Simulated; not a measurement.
Rn4+, configuration [Xe] 4f14 5d9.75 6s2 6p2 7p0.25 (fractional occupations, a model configuration).

Method: scalar-relativistic Kohn-Sham, TASK exchange with Perdew-Wang LDA correlation, spin-polarised, spherical densities, finite nucleus; open shells are filled with parallel spins first (spin-orbit coupling, left out, can overturn this in heavy ions); meta-GGA in the generalised Kohn-Sham scheme; Fermi nuclear charge, rms radius 5.6915 fm; computed with a radial shooting solver on a logarithmic mesh with Libxc functionals.

Energy parts (eV):
| part | energy |
|---|---|
| total | -640654.59 |
| kinetic | 734124.56 |
| electron-nucleus | -1603185.10 |
| Hartree | 239706.54 |
| exchange-correlation | -11300.60 |

Orbitals (lengths in bohr, moments of r in powers of bohr; r(max) is where P^2 peaks; r(90%) holds 90 % of the orbital's charge):
| orbital | occ. | eigenvalue (eV) | r(max) | <r> | r(90%) |
|---|---|---|---|---|---|
| 1s up | 1 | -98726.89 | 0.009128 | 0.01505 | 0.0277 |
| 1s down | 1 | -98726.79 | 0.009128 | 0.01505 | 0.0277 |
| 2s up | 1 | -18059.67 | 0.05343 | 0.06329 | 0.0986 |
| 2s down | 1 | -18059.58 | 0.05343 | 0.06329 | 0.0986 |
| 2p up | 3 | -15326.75 | 0.04490 | 0.05803 | 0.0948 |
| 2p down | 3 | -15326.63 | 0.04490 | 0.05803 | 0.0948 |
| 3s up | 1 | -4480.724 | 0.1508 | 0.1633 | 0.240 |
| 3s down | 1 | -4480.658 | 0.1508 | 0.1633 | 0.240 |
| 3p up | 3 | -3705.604 | 0.1519 | 0.1661 | 0.248 |
| 3p down | 3 | -3705.525 | 0.1519 | 0.1661 | 0.248 |
| 3d up | 5 | -2958.969 | 0.1239 | 0.1507 | 0.233 |
| 3d down | 5 | -2958.875 | 0.1239 | 0.1507 | 0.233 |
| 4s up | 1 | -1113.034 | 0.3377 | 0.3571 | 0.511 |
| 4s down | 1 | -1112.904 | 0.3377 | 0.3571 | 0.511 |
| 4p up | 3 | -858.0046 | 0.3579 | 0.3819 | 0.553 |
| 4p down | 3 | -857.8677 | 0.3579 | 0.3819 | 0.553 |
| 4d up | 5 | -576.0992 | 0.3623 | 0.3989 | 0.592 |
| 4d down | 5 | -575.9364 | 0.3623 | 0.3989 | 0.592 |
| 4f up | 7 | -268.1540 | 0.3210 | 0.4070 | 0.639 |
| 4f down | 7 | -267.9615 | 0.3210 | 0.4069 | 0.638 |
| 5s up | 1 | -254.9346 | 0.7207 | 0.7704 | 1.09 |
| 5s down | 1 | -254.4668 | 0.7208 | 0.7706 | 1.09 |
| 5p up | 3 | -179.4326 | 0.8005 | 0.8707 | 1.25 |
| 5p down | 3 | -178.9782 | 0.8008 | 0.8704 | 1.25 |
| 5d up | 5 | -94.6120 | 0.9301 | 1.064 | 1.57 |
| 5d down | 4.75 | -93.8621 | 0.9295 | 1.055 | 1.55 |
| 6s up | 1 | -66.5800 | 1.606 | 1.738 | 2.46 |
| 6s down | 1 | -63.3954 | 1.571 | 1.694 | 2.40 |
| 6p up | 2 | -47.6937 | 1.883 | 2.032 | 2.87 |
| 7p up | 0.25 | -19.0805 | 4.460 | 4.615 | 6.27 |

The highest occupied level is 7p up at -19.080 eV. Spin moment in Bohr magnetons: 2.5. Summed over all electrons, <r^2> = 46.93 bohr^2, which gives a Langevin (diamagnetic) susceptibility term of -37.2 x 10^-6 cm^3/mol. The density falls to 0.001 e/bohr^3 at r = 3.62 bohr. The electron density at the nucleus is 4.115e+06 e/bohr^3 (large components only).

Empty levels of this run are not shown, since the potential may be unsettled where no density lies.

The run behind this needed 0.46 s (wall time) on one thread (processor not recorded).
